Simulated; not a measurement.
`C[N](C)[Ga]([NH2])[OH]` + CH₃NH₂ → `N[CH2][Ga]([NH2])[OH]` + dimethylamine  (formal exchange of groups at a Ga–N bond)

Computed with an electronic-structure code on PBE0-D4/def2-TZVP structures; ΔE is electronic, products minus reactants. CCSD(T)/CBS is the MP2 limit (def2-TZVPP, def2-QZVPP) plus CCSD(T) − MP2 in def2-TZVPP, frozen cores. Functionals use def2-TZVPP. B3LYP here is the variant with VWN-RPA as its local correlation; programs differ in this. For Ga outer-core shells are correlated without core-valence functions, which leaves a few kJ/mol of doubt a bond. Scalar relativity is left out up to krypton. One conformer a species, not always the lowest.

Q: Is it downhill or uphill in electronic energy at CCSD(T)/CBS, and by how much? (Best estimate.)

A: the program gave: Uphill: ΔE = +12.8 kcal/mol.

Q: What do these levels give: PBE-D4, B3LYP-D4, ωB97X-V, r2SCAN, PBE0, B3LYP, HF/def2-TZVPP, SCS-MP2/def2-TZVPP, CCSD/def2-TZVPP, HF/def2-QZVPP, HF/CBS(def2), CCSD/CBS(def2)? (Estimate.)

A: the program gave: PBE-D4 9.9, B3LYP-D4 11.8, ωB97X-V 12.1, r2SCAN 11.2, PBE0 10.3, B3LYP 10.5, HF/def2-TZVPP 13.8, SCS-MP2/def2-TZVPP 14.1, CCSD/def2-TZVPP 13.4, HF/def2-QZVPP 14.1, HF/CBS(def2) 14.1, CCSD/CBS(def2) 12.7 kcal/mol.

Largest T1 diagnostic among the species: 0.013.

The D4 term adds +1.3 kcal/mol with B3LYP and +0.8 kcal/mol with PBE0; it sums over pairs of atoms, weighted by their polarisabilities, and B3LYP, whose exchange is more repulsive, gets the larger term. From PBE to PBE0 (25 % exact exchange), in def2-TZVPP and without D4, ΔE moves by +1.3 kcal/mol.

Wall-clock times of runs on species here (7 to 15 atoms): PBE-D4/def2-TZVPP single point (4 runs), 1.1 to 2.8 s each on 2 to 4 threads, plus one NVIDIA H100 GPU for one of the runs; PBE0-D4/def2-TZVP vibrational analysis (3 runs), 25 s to 3.2 min each on 2 to 4 threads. They ran on AMD EPYC 7R13 or Intel Xeon Platinum 8559C (where recorded). Some hosts and some GPUs were shared, so the times are rough. The program was a development build.
